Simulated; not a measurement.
Q: Es+, configuration [Rn] 5f10 7s1.5 7p0.5 (fractional occupations, a model configuration). All-electron calculation, Dirac Kohn-Sham, PBE, spin-unpolarised, spherical densities, point nucleus; open shells fill j = l - 1/2 first. Program: a radial shooting solver on a logarithmic mesh with Libxc functionals. Some entries of the table are withheld. Estimate them.

| orbital | occ. | eigenvalue (hartree) | <r^2> (bohr^2) | r(max) (bohr) |
|---|---|---|---|---|
| 1s1/2 | 2 | -5107.609 | 0.0002104 | 0.007033 |
| 2s1/2 | 2 | -981.8020 | 0.003063 | 0.04315 |
| 2p1/2 | 2 | -948.3263 | 0.002076 | 0.03012 |
| 2p3/2 | 4 | -744.0862 | 0.003234 | 0.04002 |
| 3s1/2 | 2 | -253.8079 | 0.01990 | 0.1224 |
| 3p1/2 | 2 | -238.7026 | 0.01775 | 0.1129 |
| 3p3/2 | 4 | -190.7322 | 0.02380 | 0.1323 |
| 3d3/2 | 4 | -167.7536 | 0.01768 | 0.1011 |
| 3d5/2 | 6 | -158.4836 | 0.01927 | 0.1062 |
| 4s1/2 | 2 | -67.67496 | 0.09092 | 0.2716 |
| 4p1/2 | 2 | -60.74624 | 0.08994 | 0.2670 |
| 4p3/2 | 4 | -47.78320 | 0.1158 | 0.3039 |
| 4d3/2 | 4 | (1) | 0.1130 | 0.2906 |
| 4d5/2 | 6 | (2) | 0.1209 | 0.3008 |
| 4f5/2 | 6 | -20.61921 | 0.1101 | 0.2516 |
| 4f7/2 | 8 | -19.98190 | 0.1137 | 0.2559 |
| 5s1/2 | 2 | -15.84327 | 0.3736 | 0.5538 |
| 5p1/2 | 2 | -13.01507 | 0.3994 | 0.5659 |
| 5p3/2 | 4 | -9.68860 | 0.5148 | 0.6396 |
| 5d3/2 | 4 | -5.60146 | 0.6248 | 0.6782 |
| 5d5/2 | 6 | -5.10813 | 0.6723 | 0.7013 |
| 6s1/2 | 2 | -2.58097 | 1.793 | 1.160 |
| 6p1/2 | 2 | -1.73492 | 2.225 | 1.255 |
| 6p3/2 | 4 | -1.20074 | 3.130 | 1.464 |
| 5f5/2 | 6 | (3) | 1.449 | 0.8352 |
| 5f7/2 | 4 | (4) | 1.553 | 0.8525 |
| 7s1/2 | 1.5 | -0.41291 | 12.42 | 2.931 |
| 7p1/2 | 0.5 | (5) | 18.75 | 3.553 |
| 7p3/2 | 0 | (6) | 25.22 | 4.156 |

A: 
(1) 4d3/2 eigenvalue (hartree): -37.05863
(2) 4d5/2 eigenvalue (hartree): -34.74903
(3) 5f5/2 eigenvalue (hartree): -0.66778
(4) 5f7/2 eigenvalue (hartree): -0.59855
(5) 7p1/2 eigenvalue (hartree): -0.26557
(6) 7p3/2 eigenvalue (hartree): -0.21534

Timing: the run behind this took 0.23 s of wall time on one thread (processor not recorded).
